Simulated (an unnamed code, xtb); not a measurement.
One start, two levels: C3H8B (intended: SMILES [CH2]B(C)C), torsions set: C3-B2-C4-H10 = 180 deg, C4-B2-C3-H7 = 120 deg.

```xyz
12

C     -1.3481     0.3738     0.9188
B     -0.1425     0.0327     0.0911
C      0.3725     1.0139    -1.0507
C      0.6614    -1.3143     0.3443
H     -1.9694    -0.3667     1.3954
H     -1.6795     1.3871     1.1056
H     -0.3974     1.1552    -1.8083
H      1.2755     0.6611    -1.5416
H      0.5874     2.0045    -0.6525
H      0.2401    -1.9228     1.1410
H      0.7048    -1.9218    -0.5589
H      1.6951    -1.1026     0.6156
```
Charge 0, spin multiplicity 2.

With GFN2-xTB (xtb) the first stationary point (minimum) lies 0.20 kcal/mol below the start; the intended bonds are there; point group C2.

Problem. What does PBE0/def2-TZVP, unrestricted in the unnamed code give from the same start?

Solution. The same connectivity: the first stationary point (minimum) lies 1.62 kcal/mol below the start; the intended bonds are there; point group C2.
Bonds (Å): C1–B2 1.539, C1–H5 1.088, C1–H6 1.088, B2–C3 1.572, B2–C4 1.571, C3–H7 1.100, C3–H8 1.094, C3–H9 1.093, C4–H10 1.093, C4–H11 1.094, C4–H12 1.100; angles (°): B2–C1–H5 123.1, B2–C1–H6 123.1, H5–C1–H6 113.9, C1–B2–C3 120.0, C1–B2–C4 120.0, C3–B2–C4 120.0, B2–C3–H7 107.4, B2–C3–H8 113.1, B2–C3–H9 114.6, H7–C3–H8 105.5, H7–C3–H9 106.5, H8–C3–H9 109.1, B2–C4–H10 114.6, B2–C4–H11 113.1 (the first ones only). GFN2-xTB: This xTB method has no spin polarisation; the multiplicity only sets the occupations.
PBE0: <S²> = 0.75. Bonds are judged by distance (1.2 times the sum of covalent radii, 1.32 for bridging hydrogen, 1.5 where pieces are held stiffly; atoms across a flat four-ring of two O, N, S or halogen bridges, and doubly bridged s-block atoms, are not joined).
